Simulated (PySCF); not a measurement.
Isomers of C7H5ClF4, one GFN2-xTB conformer each. Single-point energies are computed at PBE0/pcSseg-1 (PySCF, gas phase, no added dispersion term), electronic only.

**Question.** Rank them by PBE0/pcSseg-1 energy, lowest first (kcal/mol).
A. `[F:1][C:2]([F:3])=[C:4]([F:5])[C@@H:6]1[CH2:7][C@:8]12[CH2:9][C@@:10]2([F:11])[Cl:12]` with C2–C4–C6–C7 -146°
B. `[CH2:1]=[CH:2][C@:3]([F:4])([Cl:5])[C:6]#[C:7][CH2:8][C:9]([F:10])([F:11])[F:12]` with C1–C2–C3–F4 5°

**Answer.** B (0.0), A (17.1).

As drawn, the lower has a C≡C bond, which the higher lacks; the higher has a three-membered ring and a quaternary carbon, which the lower lacks. GFN2-xTB itself gives, in the same order: 0.8, 0.0. GFN2-xTB puts FC(F)=C(F)[C@@H]1C[C@]12C[C@@]2(F)Cl lowest instead.

**Question.** Which frontier levels, dipoles and rotational constants go with these structures?

**Answer.** 
```tsv
SMILES	HOMO (eV, PBE0/pcSseg-1)	LUMO (eV)	dipole (D)	A, B, C (MHz)
C=C[C@](F)(Cl)C#CCC(F)(F)F	-8.19	-1.27	0.97	1505, 342.4, 320.6
FC(F)=C(F)[C@@H]1C[C@]12C[C@@]2(F)Cl	-7.21	-0.08	1.42	1850, 371.6, 351.9
```

Of two timed runs behind this (PBE0/pcSseg-1 NMR shielding; inputs of 17 atoms), the shorter took 58 s of wall time and the longer 71 s, on one thread (processor not recorded).
